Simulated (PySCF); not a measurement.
Members of one series of related molecules.

All values: wB97X-D/def2-SVPD (PySCF) at GFN2-xTB geometries, gas phase, one conformer each. Core orbitals are frozen in the response; Δα² is half the sum of the squared differences of the principal polarisabilities.

Question: Rank by HOMO–LUMO gap, highest first.
A. `O=CO[C@@H]1C=C(F)[SiH2]O1`
B. `C1=C[C@@H](OC)O[SiH2]1`
C. `[C@@H]1(OC)C=C(Cl)[SiH2]O1`

Answer: B (11.16 eV), A (10.95 eV), C (10.55 eV).

Question: Rank by mean static polarisability, lowest first.
A. `CO[C@@H]1C=C(Cl)[SiH2]O1`
B. `O=CO[C@@H]1C=C(F)[SiH2]O1`
C. `FCO[C@H]1C=C(F)[SiH2]O1`
D. `CO[Si@@H]1C=C(F)[SiH2]O1`

Answer: C (11.46 Å³), B (11.68 Å³), D (12.70 Å³), A (13.49 Å³).

Question: Rank by polarisability anisotropy Δα, lowest first.
A. `[CH3:1][O:2][C@H:3]1[CH:4]=[C:5]([F:6])[SiH2:7][O:8]1` with C1–O2–C3–C4 176°
B. `[CH3:1][O:2][C@@H:3]1[CH:4]=[C:5]([Cl:6])[SiH2:7][O:8]1` with C1–O2–C3–C4 -175°
C. `[F:1][C:2]1=[CH:3][C@@H:4]([O:5][SiH3:6])[O:7][SiH2:8]1` with C3–C4–O5–Si6 85°
D. `[O:1]=[CH:2][O:3][C@@H:4]1[CH:5]=[C:6]([F:7])[SiH2:8][O:9]1` with O1–C2–O3–C4 4°, C2–O3–C4–C5 -143°

Answer: C (2.94 Å³), A (3.82 Å³), D (4.70 Å³), B (5.46 Å³).

All values together:

```csv
SMILES,change,formula,μ (D),HOMO (eV),LUMO (eV),α (Å³),Δα (Å³),electrons,α per electron (Å³)
CO[C@H]1C=C(F)[SiH2]O1,parent,C4H7FO2Si,1.50,-9.70,1.42,11.44,3.82,70,0.163
CO[Si@@H]1C=C(F)[SiH2]O1,C replaced by Si,C3H7FO2Si2,1.77,-9.85,1.11,12.70,3.97,78,0.163
FC1=C[C@@H](O[SiH3])O[SiH2]1,C replaced by Si,C3H7FO2Si2,0.65,-9.86,1.25,12.90,2.94,78,0.165
FCO[C@H]1C=C(F)[SiH2]O1,H on C replaced by F,C4H6F2O2Si,1.54,-9.91,1.23,11.46,3.98,78,0.147
CO[C@@H]1C=C(Cl)[SiH2]O1,F replaced by Cl,C4H7ClO2Si,1.59,-9.47,1.08,13.49,5.46,78,0.173
O=CO[C@@H]1C=C(F)[SiH2]O1,CH2 replaced by C=O,C4H5FO3Si,1.80,-9.89,1.06,11.68,4.70,76,0.154
CO[C@@H]1C=C[SiH2]O1,terminal F group replaced by H,C4H8O2Si,0.69,-9.79,1.37,11.38,3.73,62,0.184
```

Conformers: `[CH3:1][O:2][C@H:3]1[CH:4]=[C:5]([F:6])[SiH2:7][O:8]1` with C1–O2–C3–C4 176°; `[CH3:1][O:2][Si@@H:3]1[CH:4]=[C:5]([F:6])[SiH2:7][O:8]1` with C1–O2–Si3–C4 173°; `[F:1][C:2]1=[CH:3][C@@H:4]([O:5][SiH3:6])[O:7][SiH2:8]1` with C3–C4–O5–Si6 85°; `[F:1][CH2:2][O:3][C@H:4]1[CH:5]=[C:6]([F:7])[SiH2:8][O:9]1` with F1–C2–O3–C4 -73°, C2–O3–C4–C5 174°; `[CH3:1][O:2][C@@H:3]1[CH:4]=[C:5]([Cl:6])[SiH2:7][O:8]1` with C1–O2–C3–C4 -175°; `[O:1]=[CH:2][O:3][C@@H:4]1[CH:5]=[C:6]([F:7])[SiH2:8][O:9]1` with O1–C2–O3–C4 4°, C2–O3–C4–C5 -143°; `[CH3:1][O:2][C@@H:3]1[CH:4]=[CH:5][SiH2:6][O:7]1` with C1–O2–C3–C4 -176°.

Q: Give the shifts from the parent, `CO[C@H]1C=C(F)[SiH2]O1`.

A: 
| SMILES | change in μ (D) | change in HOMO (eV) | change in LUMO (eV) | change in mean α (Å³) |
| --- | --- | --- | --- | --- |
| CO[Si@@H]1C=C(F)[SiH2]O1 | +0.27 | -0.15 | -0.31 | +1.26 |
| FC1=C[C@@H](O[SiH3])O[SiH2]1 | -0.85 | -0.16 | -0.17 | +1.46 |
| FCO[C@H]1C=C(F)[SiH2]O1 | +0.04 | -0.21 | -0.19 | +0.02 |
| CO[C@@H]1C=C(Cl)[SiH2]O1 | +0.09 | +0.23 | -0.34 | +2.05 |
| O=CO[C@@H]1C=C(F)[SiH2]O1 | +0.30 | -0.19 | -0.36 | +0.24 |
| CO[C@@H]1C=C[SiH2]O1 | -0.81 | -0.09 | -0.05 | -0.06 |

Q: How closely does the mean polarisability follow the number of electrons in this set?

A: The correlation coefficient is 0.59; α per electron runs from 0.147 to 0.184 Å³.

Run times: 7 timed runs behind this (TDDFT wB97X-D/def2-SVPD; inputs of 14 to 15 atoms) took 53 s to 1.8 min of wall time each (median 76 s), on one thread of Arm Neoverse N1 or Arm Neoverse V1. The hosts were shared, so the times are rough.
